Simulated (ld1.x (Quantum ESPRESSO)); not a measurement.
## LDA (PZ) RRKJ dataset for Sc, scalar-relativistic all-electron reference.

ld1.x (Quantum ESPRESSO) 7.5 was run on this input:

```
&input
   title='Sc', zed=21., rel=1, dft='PZ', iswitch=3,
   config='[Ar] 3d1 4s2 4p0 4f-2',
   nld=4, rlderiv=2.35, eminld=-6.0, emaxld=5.0, deld=0.02
 /
 &inputp
   pseudotype=2, tm=.false., rho0=0.01, lloc=-1, rcloc=2.05,
   nlcc=.true., rcore=1.20,
   file_pseudopw='Sc.UPF', file_wfcaegen='ae.wfc', file_wfcncgen='nc.wfc', file_beta='beta', file_chi='chi'
 /
4
3S  1  0   2.00   0.00  1.45  1.45  0.0
3P  2  1   6.00   0.00  1.40  1.40  0.0
3D  3  2   1.00   0.00  2.15  2.15  0.0
4F  4  3  -2.00   0.30  1.85  1.85  0.0
 &test
   configts(1)='3s2 3p6 3d1 4s2 4p0'
 /
```

Command:

```bash
ld1.x < Sc.in > Sc.out
```

The program printed (shortened: banner, matrices, multipoles, cross overlaps and the repeated all-electron block are left out):

```
[... start of the log left out ...]

      Wfc   3P  rcut= 1.392  Estimated cut-off energy=       92.20 Ry
      This function has    0 nodes for 0 < r <    1.392

      Wfc   3D  rcut= 2.129  Estimated cut-off energy=       51.48 Ry
      This function has    0 nodes for 0 < r <    2.129

      Wfc   4F  rcut= 1.832  Estimated cut-off energy=       83.39 Ry
      This function has    0 nodes for 0 < r <    1.832

     ------------------- End of pseudopotential generation -------------------

     Computing logarithmic derivative in   2.33789

       Warning: n=1, l=0 expected 0 nodes, found 1
       Setting wfc to zero for this iteration
       (This warning will only be printed once per wavefunction)

       Warning: n=2, l=1 expected 0 nodes, found 1
       Setting wfc to zero for this iteration
       (This warning will only be printed once per wavefunction)

       Warning: n=3, l=2 expected 0 nodes, found 1
       Setting wfc to zero for this iteration
       (This warning will only be printed once per wavefunction)

       Warning: n=2, l=0 expected 1 nodes, found 2
       Setting wfc to zero for this iteration
       (This warning will only be printed once per wavefunction)

 %%%%%%%%%%%%%%%%%%%%%%%%%%%%%%%%%%%%%%%%%%%%%%%%%%%%%%%%%%%%%%%%%%%%%%%%%%%%%%
     Error in routine run_pseudo (1):
     Errors in PS-KS equation
 %%%%%%%%%%%%%%%%%%%%%%%%%%%%%%%%%%%%%%%%%%%%%%%%%%%%%%%%%%%%%%%%%%%%%%%%%%%%%%

     stopping ...
```

The run stopped because the pseudo-atom solver did not find the valence states with the expected number of nodes, which is the usual sign of a ghost state.

The run took about 0.57 s on one core of a shared server CPU.
